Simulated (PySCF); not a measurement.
Ligands exchanged one at a time, Al N(CH3)2-I. Gas-phase values, no solvent. One relaxed conformer stands for each flexible species; it need not be the lowest. Strings in code marks are SMILES.

The numbers are results of PBE-D3(BJ)/def2-TZVP // B3LYP-D3(BJ)/def2-SVP (PySCF 2.14.0), not measurements. Excitations are Tamm–Dancoff values on a coarser integration grid. The basis has no diffuse functions, so Rydberg states are missing or too high.

```
species                                                                      HOMO (eV)  HOMO–LUMO gap (eV)  S1 excitation (TDA) (eV)
--------------------------------------------------------------------------  ----------  ------------------  ------------------------
0 of 3 N(CH3)2 replaced by I                                                (withheld)          (withheld)                      4.16
1 of 3 N(CH3)2 replaced by I                                                     -4.99                3.84                      3.90
2 of 3 N(CH3)2 replaced by I (`C[N]([Al]([I])[I])C` (C–N–Al–I torsion 0°))       -5.57                3.60                (withheld)
3 of 3 N(CH3)2 replaced by I (`[I][Al]([I])[I]`)                                 -6.62                3.85                      3.97
```

**Question.** Complete the blanks.

**Answer.** 
- 0 of 3 N(CH3)2 replaced by I, HOMO (eV): -4.65
- 0 of 3 N(CH3)2 replaced by I, HOMO–LUMO gap (eV): 4.12
- 2 of 3 N(CH3)2 replaced by I (`C[N]([Al]([I])[I])C` (C–N–Al–I torsion 0°)), S1 excitation (TDA) (eV): 3.70
